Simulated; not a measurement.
`N#C[SiH2][SiH2]Cl` → `N#C[SiH2]Cl` + `[SiH2]` at 298.15 K and 1 bar (silylene formation by 1,1-elimination).

Computed with an electronic-structure code on PBE0-D4/def2-TZVP structures; ΔE is electronic, products minus reactants. CCSD(T)/CBS is the MP2 limit (def2-TZVPP, def2-QZVPP) plus CCSD(T) − MP2 in def2-TZVPP, frozen cores. This one scheme is used for every species. One conformer a species, not always the lowest.

```csv
species,CCSD(T)/CBS energy (Eh),H − E (kJ/mol),S (J/(mol·K))
`N#C[SiH2][SiH2]Cl`,-1133.12837,139.3,371.8
`N#C[SiH2]Cl`,-842.84721,87.3,307.3
`[SiH2]`,-290.19011,40.6,207.5
```

H − E and S are ideal-gas, rigid-rotor, harmonic terms from PBE0-D4/def2-TZVP, for one conformer and one mirror image of each species. 1 Eh = 2625.50 kJ/mol, R = 8.31446 J/(mol·K).

By hand: ΔE, ΔH, ΔS and ΔG.

ΔE = (-842.84721) + (-290.19011) − (-1133.12837) = 0.09105 Eh = 239.1 kJ/mol. Δ(H − E) = 87.3 + 40.6 − 139.3 = -11.4, so ΔH = 227.7 kJ/mol. ΔS = 307.3 + 207.5 − 371.8 = 143.0 J/(mol·K). ΔG = 227.7 − 298.15 × (143.0)/1000 = 185.1 kJ/mol.

By hand: the equilibrium constant, and the temperature at which ΔG would vanish if ΔH and ΔS stayed fixed.

log₁₀ K = −ΔG/(RT ln 10) = -32.4. ΔG = 0 at ΔH/ΔS = 1592 K.

The number of gas molecules changes by +1, which sets the sign of ΔS. A doubt of 5 kJ/mol in ΔE shifts log₁₀ K by 0.9 here. Other conformers and mirror images would add mixing entropy, several J/(mol·K) or more a flexible species. Modes under 60 cm⁻¹, often nearly free rotors, make the harmonic entropy too high. These are equilibria of isolated gas molecules and say nothing of rates. Largest T1 diagnostic: 0.014 (customary marks: 0.02 for closed shells, 0.045 for open ones).

Wall-clock times of runs on species here (3 to 9 atoms): PBE0-D4/def2-TZVPP single point (3 runs), 0.25 to 3.3 s each; MP2/def2-QZVPP single point (2 runs), 11 to 18 s each; PBE0-D4/def2-TZVP relaxation (3 runs), 1.3 to 29 s each; PBE0-D4/def2-TZVP vibrational analysis (3 runs), 0.9 s to 1.8 min each. They ran on 2 to 4 threads of Arm Neoverse V2 (where recorded). Some hosts were shared with other jobs. The program was a development build.
